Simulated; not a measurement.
Consider the ligand exchange at a Ge–C bond: `C/C=[CH]/[GeH3]` + `C=C[SiH2]S` → `C=C[SiH2][S][GeH3]` + `C=CC`.

Calculated with an electronic-structure code (gas phase, PBE0-D4/def2-TZVP geometries, no zero-point term in ΔE). CCSD(T)/CBS adds triple-zeta CCSD(T) − MP2 to the extrapolated MP2 energy (def2 sets, frozen cores). Functionals use def2-TZVPP. For Ge outer-core shells are correlated without core-valence functions, which leaves a few kJ/mol of doubt a bond. Scalar relativity is left out up to krypton. Each species was taken in one conformer, which may not be the lowest.

```tsv
species	r2SCAN0-D4 energy (Eh)
`C/C=[CH]/[GeH3]`	-2196.03480
`C=C[SiH2]S`	-767.44513
`C=C[SiH2][S][GeH3]`	-2845.64324
`C=CC`	-117.86170
```

Task: Work out ΔE.

Result: ΔE = (-2845.64324) + (-117.86170) − (-2196.03480) − (-767.44513) = -0.02501 Eh = -15.7 kcal/mol. CCSD(T)/CBS gives -14.9 kcal/mol.

Largest T1 diagnostic among the species: 0.012.

Leaving LDA and LC-ωPBE aside and taking each functional with its dispersion term where it has one, the values, not all of them listed here, spread over 2.3 kcal/mol, from BHLYP-D4 to B2PLYP. From BLYP to BHLYP (50 % exact exchange), in def2-TZVPP and without D4, ΔE moves by −1.4 kcal/mol.

Wall times of runs on species here: PBE0-D4/def2-TZVP vibrational analysis (4 runs), 38 s to 3.6 min each. They ran on 2 to 4 threads of Arm Neoverse V1 (where recorded), plus one NVIDIA H100 GPU for one of the runs. Some shared hosts and GPUs; development build.
